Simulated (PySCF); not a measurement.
C4H8OSi, SMILES O=C1C[SiH](C1)C. Heavy atoms are numbered as in [CH3:1][SiH:2]1[CH2:3][C:4](=[O:5])[CH2:6]1. Hydrogens are named by the atom that carries them.

Coordinates come from a r2SCAN-D4/def2-SVP optimisation. This is a generated structure with no PubChem entry under its InChIKey; it may be hypothetical.

These are PBE0/def2-TZVP run with PySCF values and carry that method's errors.

Atomic charges (e), one atom of each kind:

| atom | IAO | meta-Löwdin |
|---|---|---|
| C1 (CH3) | -0.73 | ___ |
| Si2 (SiH) | 0.94 | ___ |
| C3 (CH2) | -0.61 | ___ |
| C4 | 0.39 | ___ |
| O5 | -0.42 | -0.41 |
| H on C1 | 0.16 | 0.13 |
| H on Si2 | -0.12 | -0.10 |
| H on C3 | 0.17 | 0.14 |

Problem. What belongs in the gaps? (The exact figures need the calculation; the answer reports its results.)

Solution. 
- C1 (CH3), meta-Löwdin: -0.60
- Si2 (SiH), meta-Löwdin: 0.77
- C3 (CH2), meta-Löwdin: -0.51
- C4, meta-Löwdin: 0.38

Computed Mayer and Wiberg (Löwdin basis) orders of the bonds:
```tsv
bond	Mayer	Wiberg
C1–Si2	0.99	1.22
Si2–C3	0.96	1.03
C3–C4	0.95	1.19
C4–O5	2.11	2.70
Si2–C6	0.96	1.03
C4–C6	0.95	1.19
```
